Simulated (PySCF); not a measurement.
## Distorted geometries of Ce(NC)4

Ce(NC)4 (singlet). PySCF 2.14.0, RKS r2SCAN, Ce lcecp-2-SVP with ECP46, N def2-SVP, C def2-SVP; non-relativistic Hamiltonian with scalar-relativistic core potentials where named; density fitting; no spin-orbit coupling. Relaxed geometry:

```xyz
9

Ce    0.0000    0.0000    0.0000
N     1.2764    1.2764    1.2764
C     1.9670    1.9670    1.9670
N    -1.2764   -1.2764    1.2764
C    -1.9670   -1.9670    1.9670
N     1.2764   -1.2764   -1.2764
C     1.9670   -1.9670   -1.9670
N    -1.2764    1.2764   -1.2764
C    -1.9670    1.9670   -1.9670
```

**Question.** Order these distorted geometries by energy above the relaxed one, lowest first.
A.
```xyz
9

Ce   -0.1122    0.1789    0.0510
N     1.3587    1.4312    1.2324
C     1.9750    1.9734    1.9442
N    -1.3773   -1.3425    1.2875
C    -1.9277   -2.0259    1.9061
N     1.3139   -1.5146   -1.2433
C     1.9240   -1.7871   -1.9748
N    -1.2430    1.2407   -1.1702
C    -1.9114    1.8459   -2.0330
```
B.
```xyz
9

Ce    0.0156   -0.0075   -0.0333
N     1.2559    1.2738    1.2277
C     1.9760    1.9557    1.9632
N    -1.2765   -1.2510    1.2724
C    -1.9679   -1.9648    1.9834
N     1.2411   -1.2319   -1.2588
C     1.9740   -2.0357   -1.9273
N    -1.2474    1.3055   -1.2756
C    -1.9707    1.9559   -1.9517
```
C.
```xyz
9

Ce    0.0129    0.0156   -0.0323
N     1.2114    1.2595    1.2578
C     2.0188    1.9659    1.9740
N    -1.2868   -1.2543    1.2203
C    -1.9839   -1.9702    1.9897
N     1.2629   -1.2656   -1.2921
C     2.0076   -1.9738   -1.9368
N    -1.3016    1.2860   -1.2168
C    -1.9412    1.9368   -1.9638
```

**Answer.** B (0.45 eV), C (0.62 eV), A (6.56 eV).

**Question.** Which forces (eV/Å) act in the one that lies 0.45 eV up?

**Answer.** 
```
Ce  -1.11  0.61  0.86
N    2.33  2.12  2.31
C   -1.99 -1.87 -2.03
N   -1.38 -1.51  1.42
C    1.39  1.45 -1.43
N    4.40 -4.76 -4.07
C   -3.48  3.83  3.16
N    0.51 -0.50  0.42
C   -0.67  0.63 -0.64
```
Forces carry noise of the integration grid, about 0.01 to 0.03 eV/Å.

No frequency check is given that shows the relaxed geometry to be a minimum.

Time and hardware: 4 timed runs behind this (inputs of 9 atoms) took 7.7 to 29 s of wall time each, on 4 threads of Arm Neoverse V1. The hosts were shared, so the times are rough.
